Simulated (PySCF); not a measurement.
## Nuclear quadrupole coupling in W(CNH)(CO)5

Compound: W(CNH)(CO)5, C₆HNO₅W (singlet state).
Cartesian coordinates in Å at the PBE0-D3(BJ)/def2-SVP level; atoms count from 1:
```xyz
14
C6HNO5W angstrom
W     -0.0026   -0.0024   -0.3203
C     -0.0017   -0.0084    1.7901
N     -0.0017   -0.0127    2.9632
H      0.0016   -0.0165    3.9642
C      0.0004    0.0028   -2.3775
O      0.0031    0.0053   -3.5227
C      2.0647   -0.0149   -0.3046
O      3.2087   -0.0206   -0.2933
C     -2.0703    0.0114   -0.3132
O     -3.2143    0.0188   -0.3067
C      0.0122    2.0656   -0.3044
O      0.0205    3.2095   -0.2956
C     -0.0163   -2.0689   -0.3192
O     -0.0236   -3.2129   -0.3168
```

Field gradients from the PBE0/pcSseg-1 (def2-TZVP on W) density (PySCF, non-relativistic but for the core potentials past Kr), principal values in atomic units, ordered |Vxx| ≤ |Vyy| ≤ |Vzz|:

```csv
atom,Vxx,Vyy,Vzz
N3,-0.1193,-0.1195,0.2389
O6,0.1116,0.1122,-0.2238
O8,0.1110,0.1396,-0.2506
O10,0.1109,0.1404,-0.2513
O12,0.1113,0.1404,-0.2517
O14,0.1104,0.1396,-0.2500
```

Task: Find the asymmetry η = (Vxx − Vyy)/Vzz and the couplings χ = eQV/h (234.96 MHz × Q in barn × V in au), with Q(14N) = 0.02044 b, Q(17O) = −0.0256 b.

Result: 
```
atom                 environment  nucleus     η  χzz (MHz)  χxx (MHz)  χyy (MHz)
  N3  nitrogen bonded to C and H      14N  0.00      1.147     -0.573     -0.574
  O6          oxygen bonded to C      17O  0.00      1.346     -0.671     -0.675
  O8          oxygen bonded to C      17O  0.11      1.507     -0.668     -0.840
 O10          oxygen bonded to C      17O  0.12      1.512     -0.667     -0.845
 O12          oxygen bonded to C      17O  0.12      1.514     -0.669     -0.844
 O14          oxygen bonded to C      17O  0.12      1.504     -0.664     -0.840
```

The gradient is axial or nearly so (η below 0.05) at N3 and O6. The tensor is traceless: Vxx + Vyy + Vzz = 0.

Task: What is Vzz at N3 in SI units (1 au = 9.71736 × 10²¹ V/m²)?

Result: 0.2389 au = 2.321 × 10²¹ V/m².

Task: What couplings would deuterons (Q(2H) = 0.00286 b) have in place of the hydrogens, at this geometry?

Result: 
| atom | bonded to | bond length (Å) | Vzz (au) | η | χzz (kHz) |
| --- | --- | --- | --- | --- | --- |
| H4 | N3 | 1.001 | 0.4265 | 0.00 | 287 |

Isolated species at its PBE0-D3(BJ)/def2-SVP geometry, gas phase. Atoms past krypton carry effective core potentials; spin–orbit coupling is left out. These gradients aren't converged with respect to the basis.

These values come from a run that also computed NMR shieldings. Hardware: one thread, AMD EPYC (x86_64), no GPU, on a shared host. Cost: 3.1 min of wall time (with the writing of density and orbital grids), 1.5 GiB resident at most.
